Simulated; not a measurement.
All-electron atom: the thulium ion Tm3+ in [Xe] 4f12 (the NIST ground configuration).

Calculated with a radial shooting solver on a logarithmic mesh with Libxc functionals: Dirac Kohn-Sham, BLYP, spin-unpolarised, spherical densities, finite nucleus; open shells are shared between the two j in proportion to 2j + 1; Fermi nuclear charge, rms radius 5.2256 fm.

Energy parts (eV):
part                      energy
total                 -369528.56
kinetic                409103.74
electron-nucleus      -913702.62
Hartree                142872.30
exchange-correlation    -7801.98

Orbitals (lengths in bohr, moments of r in powers of bohr; <r^-3> diverges for s and p1/2; r(max) is where P^2 peaks):
\begin{tabular}{lrrrrrr}
orbital & occ. & eigenvalue (eV) & r(max) & <r^-3> & <r> & <r^2> \\ \hline
1s1/2 & 2 & -59242.39 & 0.01261 & - & 0.02001 & 0.0005486 \\
2s1/2 & 2 & -10017.56 & 0.07207 & - & 0.08430 & 0.008457 \\
2p1/2 & 2 & -9551.531 & 0.05402 & - & 0.07007 & 0.006088 \\
2p3/2 & 4 & -8571.082 & 0.06034 & 12820 & 0.07746 & 0.007304 \\
3s1/2 & 2 & -2277.521 & 0.2035 & - & 0.2205 & 0.05572 \\
3p1/2 & 2 & -2072.107 & 0.1912 & - & 0.2103 & 0.05148 \\
3p3/2 & 4 & -1865.120 & 0.2043 & 2813 & 0.2242 & 0.05828 \\
3d3/2 & 4 & -1514.018 & 0.1611 & 480.3 & 0.1973 & 0.04577 \\
3d5/2 & 6 & -1468.781 & 0.1647 & 418.0 & 0.2016 & 0.04765 \\
4s1/2 & 2 & -475.4299 & 0.4646 & - & 0.4974 & 0.2796 \\
4p1/2 & 2 & -392.7601 & 0.4663 & - & 0.5056 & 0.2913 \\
4p3/2 & 4 & -345.8838 & 0.4942 & 637.4 & 0.5375 & 0.3289 \\
4d3/2 & 4 & -209.6999 & 0.4957 & 93.57 & 0.5637 & 0.3691 \\
4d5/2 & 6 & -201.1507 & 0.5047 & 79.95 & 0.5749 & 0.3838 \\
5s1/2 & 2 & -83.5402 & 1.082 & - & 1.208 & 1.641 \\
5p1/2 & 2 & -60.5079 & 1.174 & - & 1.346 & 2.052 \\
5p3/2 & 4 & -54.2478 & 1.258 & 83.75 & 1.445 & 2.366 \\
4f5/2 & 5.14286 & -36.2279 & 0.4897 & 12.45 & 0.7426 & 0.7198 \\
4f7/2 & 6.85714 & -34.9537 & 0.4949 & 11.89 & 0.7560 & 0.7484 \\
5d3/2 & 0 & -25.3919 & 1.681 & 5.959 & 2.067 & 4.940 \\
5d5/2 & 0 & -24.8611 & 1.721 & 5.030 & 2.111 & 5.148 \\
6s1/2 & 0 & -24.3464 & 2.710 & - & 2.935 & 9.575 \\
\end{tabular}

The highest occupied level is 4f7/2 at -34.954 eV. The electron density at the nucleus is 9.5e+05 e/bohr^3. Summed over all electrons, <r^2> = 32.90 bohr^2, which gives a Langevin (diamagnetic) susceptibility term of -26.1 x 10^-6 cm^3/mol.

The calculation behind this took 0.16 s (wall time) on one thread of Arm Neoverse V2. The host was shared, so the time is rough.
